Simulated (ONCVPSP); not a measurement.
# Rn ONCV: all-electron and pseudo phase curves

```json
{
  "Element": "Rn (Z = 86)",
  "Generator": "ONCVPSP 4.0.1",
  "Type": "optimised norm-conserving Vanderbilt (ONCV)",
  "Functional": "BLYP",
  "Relativity": "scalar-relativistic",
  "Frozen core": "[Xe] 4f14 5d10",
  "Valence charge": "8",
  "Reference configuration": "6s2 6p5.75 (charge +0.25)",
  "Partial waves": "6s: rc 1.65 bohr, ncon 3, nbas 7, qcut 3.6 1/bohr, 2 projectors, debl 1.7 Ha; 6p: rc 1.95 bohr, ncon 4, nbas 8, qcut 4.3 1/bohr, 2 projectors, debl 2 Ha",
  "Local potential": "polynomial inside 1.30 bohr (lpopt 4, dvloc0 3 Ha)",
  "Core correction": "Teter function, fcfact 1.5, rcfact 1.7"
}
```

The phase is arctan(r·R′/R) of the radial function R(r), unwrapped; energies in Ha, scanned from -2 to 5 Ha. A pole is an energy at which the radial function vanishes at the test radius. The pseudo phase is shifted by a multiple of π to meet the all-electron one at the reference energy, and phase errors are pseudo minus all-electron; the curves can meet again beyond the range given. Levels narrower than the energy grid can be missing from the lists of poles.

Question: For each channel, where are the poles, and over which energies does the pseudopotential scatter like the atom?

Answer:

```json
{"channel": "s", "radius (bohr)": "1.67", "reference energy (Ha)": "-0.88", "poles, all-electron": "2.69", "poles, pseudo": "2.72", "unbroken range about the reference energy with phases within 0.05 rad": "the whole range", "phase error 1 Ha above the reference energy (rad)": "-0.000"}
{"channel": "p", "radius (bohr)": "1.98", "reference energy (Ha)": "-0.35", "poles, all-electron": "2.24", "poles, pseudo": "2.23, 3.61", "unbroken range about the reference energy with phases within 0.05 rad": "below 3.2", "phase error 1 Ha above the reference energy (rad)": "-0.000"}
```

Note: no bound ghost flagged; GHOST(+) flagged for s at 34.0 eV, p at 94.0 eV.

Phases in the p channel:

```tsv
E (Ha)	all-electron	pseudo
-1.98	1.089	1.082
-1.80	1.034	1.027
-1.62	0.963	0.957
-1.44	0.868	0.862
-1.26	0.737	0.732
-1.08	0.553	0.549
-0.90	0.298	0.295
-0.72	-0.028	-0.029
-0.54	-0.374	-0.374
-0.36	-0.670	-0.670
-0.18	-0.890	-0.890
0.00	-1.046	-1.047
0.18	-1.159	-1.159
0.36	-1.242	-1.243
0.54	-1.306	-1.307
0.72	-1.357	-1.357
0.90	-1.398	-1.398
1.08	-1.432	-1.432
1.26	-1.461	-1.461
1.44	-1.486	-1.486
1.62	-1.508	-1.508
1.80	-1.528	-1.528
1.98	-1.547	-1.547
2.16	-1.564	-1.564
2.34	-1.580	-1.581
2.52	-1.596	-1.599
2.70	-1.611	-1.617
2.88	-1.626	-1.639
3.06	-1.642	-1.670
3.24	-1.658	-1.743
3.42	-1.675	-4.084
3.60	-1.693	-4.706
3.78	-1.712	-4.762
3.96	-1.734	-4.791
4.14	-1.759	-4.814
4.32	-1.788	-4.835
4.50	-1.823	-4.856
4.68	-1.866	-4.878
4.86	-1.922	-4.903
```

The ONCVPSP run behind this took 3.1 s of wall time on one thread (processor not recorded).
